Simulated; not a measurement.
Species: Se VI. Configuration: [Ar] 3d10 4s1.

All-electron calculation, non-relativistic Kohn-Sham, LDA (Slater exchange, Perdew-Wang correlation), spin-polarised, spherical densities, point nucleus; open shells are filled with parallel spins first. Program: a radial shooting solver on a logarithmic mesh with Libxc functionals.

Energy parts (Ry):
total: -4783.50198
kinetic: 4779.46660
electron-nucleus: -11299.11715
Hartree: 1899.58839
exchange-correlation: -163.43982

Orbitals (lengths in bohr, moments of r in powers of bohr):
| orbital | occ. | eigenvalue (Ry) | <r^4> | <1/r> | <r^2> |
|---|---|---|---|---|---|
| 1s up | 1 | -907.8135 | 0.00001876 | 33.46 | 0.002718 |
| 1s down | 1 | -907.8032 | 0.00001876 | 33.46 | 0.002718 |
| 2s up | 1 | -119.7300 | 0.003837 | 7.394 | 0.04722 |
| 2s down | 1 | -119.7237 | 0.003837 | 7.394 | 0.04722 |
| 2p up | 3 | -108.1484 | 0.002665 | 7.378 | 0.03653 |
| 2p down | 3 | -108.1418 | 0.002665 | 7.378 | 0.03653 |
| 3s up | 1 | -20.14529 | 0.2471 | 2.427 | 0.3940 |
| 3s down | 1 | -20.13131 | 0.2458 | 2.428 | 0.3934 |
| 3p up | 3 | -16.15496 | 0.2884 | 2.316 | 0.4124 |
| 3p down | 3 | -16.13910 | 0.2859 | 2.318 | 0.4111 |
| 3d up | 5 | -9.04992 | 0.4796 | 2.055 | 0.4738 |
| 3d down | 5 | -9.02747 | 0.4658 | 2.061 | 0.4686 |
| 4s up | 1 | -5.56178 | 10.73 | 0.8584 | 2.712 |
| 4s down | 0 | -5.41164 | 10.87 | 0.8604 | 2.719 |
| 4p up | 0 | -4.55985 | 15.88 | 0.7758 | 3.276 |
| 4p down | 0 | -4.41105 | 16.46 | 0.7735 | 3.319 |
| 4d up | 0 | -3.02939 | 40.00 | 0.6210 | 5.136 |
| 4d down | 0 | -2.90668 | 44.26 | 0.6051 | 5.382 |
| 5s up | 0 | -2.51480 | 159.6 | 0.4372 | 10.75 |
| 5s down | 0 | -2.47079 | 168.8 | 0.4294 | 11.07 |
| 4f up | 0 | -1.85845 | 134.4 | 0.3990 | 9.337 |
| 4f down | 0 | -1.78319 | 161.6 | 0.3808 | 10.26 |

The highest occupied level is 4s up at -75.672 eV. Virial ratio -V/T = 2.00084. Spin moment in Bohr magnetons: 1.

Timing: the calculation behind this took 6 s on one thread (processor not recorded).
